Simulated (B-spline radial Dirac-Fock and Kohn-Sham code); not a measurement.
Core-hole lifetimes of Am

System: neutral americium, [Rn] 5f9 (an excited configuration).

Calculated with a radial atomic solver, using one-electron (LDA, Dirac) transition rates at Dirac-Fock energies.

Partial widths are in eV. Coster-Kronig decay leaves a hole in the same principal shell; its rates are the weakest part of the model, often 1.5 to 2.5 times too large and more for N holes. Holes without an open Auger channel, or with an unreliable SCF state, are not listed.

```
      hole  radiative  Auger  Coster-Kronig  total  fluorescence yield  lifetime (fs)
    K (1s)        103   2.17              0    105               0.979        0.00624
   L1 (2s)       2.89   2.28           11.5   16.7                   ?              ?
L2 (2p1/2)       4.97   3.13           2.54   10.6               0.467         0.0619
L3 (2p3/2)       4.16   4.75              0   8.90               0.467         0.0739
   M1 (3s)      0.140   1.72           18.3   20.1             0.00696         0.0327
M2 (3p1/2)      0.151   1.82           13.3   15.3             0.00991         0.0431
M3 (3p3/2)      0.169   2.60           8.60   11.4              0.0149         0.0579
M4 (3d3/2)      0.226   3.58          0.348   4.16              0.0544          0.158
M5 (3d5/2)      0.208   3.85              0   4.05              0.0513          0.162
   N1 (4s)    0.00853  0.488           14.2   14.7            0.000582         0.0449
N2 (4p1/2)     0.0106  0.526           12.9   13.4            0.000787         0.0490
N3 (4p3/2)    0.00731  0.595           9.37   9.97            0.000733         0.0660
N4 (4d3/2)    0.00508  0.721           5.70   6.43            0.000789          0.102
N5 (4d5/2)    0.00390  0.823           5.98   6.81            0.000573         0.0966
N6 (4f5/2)   0.000162  0.494          0.480  0.974            0.000166          0.676
N7 (4f7/2)   0.000145  0.546              0  0.546            0.000265           1.20
```

Question: What are the fluorescence yield and the lifetime of the L1 (2s) hole?

Answer: The yield is the radiative width over the total, 0.173, and the lifetime is ħ/Γ = 0.0394 fs.
